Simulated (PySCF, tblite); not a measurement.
2,2-dimethylvaleroyl chloride, C7H13ClO.
Geometry (GFN2-xTB, Å), atoms numbered from 1 in this order:
```
atom  x, y, z in Å
C1     2.8119    0.7027   -0.3558
C2     1.3758    0.3761   -0.7471
C3     0.5346    0.0466    0.4851
C4    -0.9538   -0.2109    0.1820
C5    -1.1426   -1.4287   -0.7273
C6    -1.7087   -0.4346    1.5006
C7    -1.5508    0.9858   -0.5120
O8    -2.0922    1.0294   -1.5641
Cl9   -1.4096    2.4861    0.4304
H10    3.2675   -0.1385    0.1621
H11    2.8418    1.5675    0.3028
H12    3.4067    0.9233   -1.2384
H13    0.9400    1.2308   -1.2692
H14    1.3783   -0.4695   -1.4361
H15    0.9396   -0.8430    0.9721
H16    0.6086    0.8745    1.1924
H17   -0.6235   -2.2867   -0.3086
H18   -2.1989   -1.6690   -0.8188
H19   -0.7585   -1.2329   -1.7240
H20   -2.7717   -0.5721    1.3143
H21   -1.3258   -1.3280    1.9875
H22   -1.5791    0.4105    2.1711
```

Theory: PBE0/pcSseg-1 in PySCF (dipole) on a GFN2-xTB geometry, gas phase.

Take the most abundant isotopes and a rigid rotor. The values belong to one conformer with, in the numbering `[CH3:1][CH2:2][CH2:3][C:4]([CH3:5])([CH3:6])[C:7](=[O:8])[Cl:9]`, C1–C2–C3–C4 176°, C2–C3–C4–C5 63°, C3–C4–C7–O8 123°.

**Question.** What are A, B and C (cm⁻¹)?

**Answer.** Ia = 331.31, Ib = 479.51, Ic = 585.91 u·Å²; 505379 MHz·u·Å²/I gives 1525, 1054 and 862.6 MHz, that is A = 0.05088, B = 0.03516, C = 0.02877 cm⁻¹.

**Question.** Classify the top.

**Answer.** An asymmetric top. Ray's parameter κ = (2B − A − C)/(A − C) = -0.422; −1 is the prolate and +1 the oblate limit.

**Question.** Is it planar, by Δ = Ic − Ia − Ib?

**Answer.** Not planar: Δ = Ic − Ia − Ib = -224.90 u·Å². For a rigid frame Δ = −2 Σ m c², so Σ m c² = 112.45 u·Å² lies off the ab plane: 21.29 from hydrogen and 91.16 from heavier atoms. The atom farthest from that plane is 2.18 Å away.

**Question.** List the rotational levels J(Ka,Kc) to J = 3 (MHz).

**Answer.** Above 0(0,0):
J = 1: 1(0,1) 1917, 1(1,1) 2388, 1(1,0) 2579
J = 2: 2(0,2) 5702, 2(1,2) 6030, 2(1,1) 6604, 2(2,1) 8018, 2(2,0) 8066
J = 3: 3(0,3) 11278, 3(1,3) 11465, 3(1,2) 12606, 3(2,2) 13768, 3(2,1) 13988, 3(3,1) 16630, 3(3,0) 16638

**Question.** Which lines would a microwave search look for?

**Answer.** The dipole components are |μa| = 1.92 D, |μb| = 1.63 D, |μc| = 1.74 D. The squared components, which scale the intensities, stand as 1.00 : 0.72 : 0.83 (a : b : c). Some lines, for components of 0.1 D or more:

| type | branch | J(Ka,Kc) | MHz | lower level (cm⁻¹) |
| --- | --- | --- | --- | --- |
| a | Q | 2(1,1) ← 2(1,2) | 574 | 0.201 |
| a | Q | 3(1,2) ← 3(1,3) | 1141 | 0.382 |
| b | Q | 3(1,2) ← 3(0,3) | 1328 | 0.376 |
| b | Q | 2(2,0) ← 2(1,1) | 1462 | 0.220 |
| b | Q | 4(1,3) ← 4(0,4) | 1953 | 0.620 |
| b | Q | 3(2,2) ← 3(1,3) | 2302 | 0.382 |
| c | Q | 4(3,2) ← 4(2,2) | 2394 | 0.733 |
| c | R | 1(1,0) ← 0(0,0) | 2579 | 0.000 |
| b | R | 2(0,2) ← 1(1,1) | 3314 | 0.080 |
| a | R | 2(1,1) ← 1(1,0) | 4024 | 0.086 |
| b | R | 3(1,2) ← 2(2,1) | 4588 | 0.267 |
| a | R | 3(1,3) ← 2(1,2) | 5436 | 0.201 |
| a | R | 3(0,3) ← 2(0,2) | 5576 | 0.190 |
| b | R | 3(1,3) ← 2(0,2) | 5763 | 0.190 |
| c | R | 3(1,2) ← 2(0,2) | 6904 | 0.190 |
| a | R | 4(1,4) ← 3(1,3) | 7207 | 0.382 |
| a | R | 4(0,4) ← 3(0,3) | 7303 | 0.376 |
| c | R | 3(2,1) ← 2(1,1) | 7385 | 0.220 |
| b | R | 4(1,4) ← 3(0,3) | 7394 | 0.376 |
| a | R | 4(3,2) ← 3(3,1) | 7742 | 0.555 |
| a | R | 4(1,3) ← 3(1,2) | 7929 | 0.420 |
| b | R | 3(2,1) ← 2(1,2) | 7959 | 0.201 |
| b | R | 3(3,1) ← 2(2,0) | 8565 | 0.269 |
| b | R | 4(2,3) ← 3(1,2) | 8790 | 0.420 |
| c | R | 4(3,1) ← 3(2,1) | 10436 | 0.467 |
| b | R | 4(2,2) ← 3(1,3) | 10513 | 0.382 |

**Question.** Estimate the classical rotational partition function at 25 K, 298.15 K and 500 K.

**Answer.** Point group C1, symmetry number σ = 1; q = (√π/σ)·√((kT/h)³/(ABC)), k/h = 20836.6 MHz/K: 17900 at 25 K, 737000 at 298.15 K, 1600000 at 500 K.

Its GFN2-xTB frequencies are all real (lowest 42 cm⁻¹). These are rigid-rotor constants of the computed structure; measured ground-state constants (B0) also hold zero-point vibration. A rigid rotor knows nothing of internal rotation, which can split or shift real lines. Quadrupole hyperfine structure (35Cl) is left out.

Rough CPU time on one thread of a shared machine: about 2.2 min. This is the PBE0/pcSseg-1 job that gave the dipole, with the shieldings it also computed.

Time and hardware: one of the runs behind this, the PBE0/pcSseg-1 NMR shielding run (22 atoms in its input), took 2.2 min on one thread (processor not recorded).
